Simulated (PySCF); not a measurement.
An EPR property job and its printed output. Input:

```
{"job": {"kind": "epr", "basis": "pcH-1"}, "charge": 0, "multiplicity": 2}
C      3.322466    -0.304858    -0.505896
C      1.921033    -0.431088    -0.182943
C      0.758303    -0.577982     0.077795
C     -0.639871    -0.664490     0.376337
C     -1.599448    -0.343884    -0.782678
C     -2.386252     0.655121     0.004356
S     -3.276578     1.968909    -0.707321
S     -1.286934     0.772159     1.380459
H      3.629692     0.736555    -0.414735
H      3.921229    -0.911508     0.172698
H      3.497369    -0.637271    -1.528836
H     -0.882654    -1.587308     0.906026
H     -2.187307    -1.195062    -1.136922
H     -1.066317     0.081125    -1.639255
H     -3.729143     2.447571     0.453349
```

Method used: UKS B3LYP, pcH-1 on C H S, non-relativistic, mean-field spin-orbit, GIAO (PySCF 2.14.0). The structure is a single GFN2-xTB conformer in the gas phase; no vibrational or solvent corrections. Couplings are sensitive to structure, and on GFN2-xTB geometries they can be far from those on DFT ones.

Output of the driver script. The program numbers atoms from 0.

```
UKS, coarse grid
  cycle   1  E = -1029.07946015  |g| = 3.18e-01
  cycle   2  E = -1029.08611008  |g| = 2.75e-01
  cycle   3  E = -1029.12390741  |g| = 6.54e-02
  cycle   4  E = -1029.12485756  |g| = 5.26e-02
  cycle   5  E = -1029.12615205  |g| = 1.10e-02
  cycle   6  E = -1029.12620422  |g| = 6.28e-03
  cycle   7  E = -1029.12622531  |g| = 2.30e-03
  cycle   8  E = -1029.12622779  |g| = 8.20e-04
UKS, final grid
  cycle   1  E = -1029.12622053  |g| = 1.23e-03
  cycle   2  E = -1029.12621876  |g| = 2.24e-03
  cycle   3  E = -1029.12622133  |g| = 2.81e-04
  cycle   4  E = -1029.12622137  |g| = 9.71e-05
  cycle   5  E = -1029.12622137  |g| = 6.77e-05
  cycle   6  E = -1029.12622138  |g| = 1.84e-05
E = -1029.12622138 Eh   <S^2> = 0.7544 (exact 0.7500)
g shifts (ppm)      1          2          3
  rmc          -185       -185       -185
  gc              3          1        -13
  oz_so        -818       2102       8260
  total        -999       1918       8063
hyperfine (MHz)  atom isotope    a_iso     a_fc   dipolar eigenvalues
    0   13C      -0.18      -0.18     -0.10     -0.09      0.20
    1   13C       0.23       0.23     -0.74     -0.29      1.04
    2   13C       4.09       4.09     -0.64     -0.24      0.88
    3   13C      -0.25      -0.28     -1.25     -0.64      1.90
    4   13C     -18.61     -18.63     -2.33     -0.52      2.85
    5   13C     232.84     232.23    -65.92    -64.42    130.34
    6   33S       0.74       0.87    -16.24    -12.29     28.52
    7   33S      10.45      10.78    -22.53    -16.45     38.98
    8    1H       0.91       0.91     -0.38     -0.35      0.73
    9    1H       0.31       0.31     -0.31     -0.29      0.60
   10    1H       0.04       0.04     -0.34     -0.31      0.64
   11    1H       0.23       0.22     -2.74     -1.93      4.67
   12    1H      62.61      62.60     -4.65     -3.91      8.55
   13    1H      78.79      78.78     -3.58     -2.39      5.97
   14    1H      20.28      20.23     -3.65     -2.47      6.12
```

|g| in the SCF lines is the orbital gradient. In the g block, columns 1 to 3 are the principal axes in rising order; rmc is the relativistic mass correction, gc the gauge correction and oz_so the orbital-Zeeman/spin–orbit term. a_fc is the Fermi-contact part of a_iso, the rest being spin–orbit.

Q: What does the output say about convergence, stability and spin contamination?

A: The SCF converged after 14 cycles in all, 8 of them on the coarse grid; no stability test was run. The unrestricted determinant has ⟨S²⟩ = 0.7544 (exact 0.7500), so spin contamination is small.

Q: What are the principal g values and g_iso?

A: Adding the total shifts to 2.002319 gives 2.00132, 2.00424, 2.01038; their mean shift is 2994 ppm, so g_iso = 2.00531.

Q: Which couplings shape the isotropic spectrum at natural abundance (0.05 mT or more)? Keep the log's numbering.

A: atom 13 (1H, I = 1/2): 78.8 MHz = 2.81 mT in magnitude, a 1:1 doublet; atom 12 (1H, I = 1/2): 62.6 MHz = 2.23 mT in magnitude, a 1:1 doublet; atom 14 (1H, I = 1/2): 20.3 MHz = 0.72 mT in magnitude, a 1:1 doublet. Together 8 lines to first order. 

Q: How large is the spin–orbit part of a_iso for atom 5 (13C)?

A: a_iso − a_fc = 232.84 − (232.23) = +0.61 MHz.

The species is `CC#C[C@@H]1C[C](S)S1` [radical]. The run used 290 basis functions and 12 iterations of the response equations.

The values belong to the conformer `[CH3:1][C:2]#[C:3][C@@H:4]1[CH2:5][C:6]([SH:7])[S:8]1`: H–S7–C6–C5 180°.
Labels such as C1 count atoms from 1, the log's own numbers from 0.

Cost: the PySCF run behind this (15 atoms in its input) took 2.9 min on one thread of Arm Neoverse N1, with a peak memory of 1 GiB. The host was shared, so the time is rough.
